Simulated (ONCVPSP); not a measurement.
**Pseudopotential generation for La (Z = 57): ONCV, PBEsol, scalar-relativistic.**

La (Z = 57), optimised norm-conserving Vanderbilt (ONCV), made with ONCVPSP 4.0.1 (PBEsol, scalar-relativistic). Core [Kr] 4d10, reference 5s2 5p6 5d1.5 6s1.5. Waves: 5s+6s: rc 2.10 bohr, ncon 3, nbas 7, qcut 5.3 1/bohr, 2 projectors; 5p: rc 2.40 bohr, ncon 4, nbas 9, qcut 7 1/bohr, 3 projectors, debl 1.8 Ha; 5d: rc 4.00 bohr, ncon 4, nbas 8, qcut 3.6 1/bohr, 2 projectors, debl 3.9 Ha; f scattering state at 0.34 Ha: rc 4.25 bohr, ncon 4, nbas 7, qcut 2.3 1/bohr, 1 projector. Local part: polynomial inside 1.95 bohr (lpopt 3, dvloc0 0 Ha). Core correction: none.

In the f channel the program set the typed energies aside and used -0.130 Ha.

Q: Does the generator finish with these settings?

A: Yes, a potential is produced and its reference levels are reproduced.

Q: Estimate the cutoffs (Ha) at which the residual kinetic energy of the hardest occupied pseudo-wave falls to 1 and 0.1 mHa per electron.

A: 13 Ha and 16 Ha.

Q: Does the potential have ghost states?

A: Ghosts flagged at negative energy: d at -10.8 eV; GHOST(+) flagged for d at 97.6 eV, s at 146.6 eV. A true bound ghost makes a file unfit for plane-wave use.

Q: Which valence shell sets the plane-wave cutoff?

A: 5p: 13 Ha for 1 mHa per electron, against 10 Ha for 5s.

Its largest configuration-test error is -131 meV (5s2 5p6 5d1 6s1). 2 of 4 tests not solved or not reliable.

The ONCVPSP run behind this needed 5.2 s on one thread (processor not recorded).
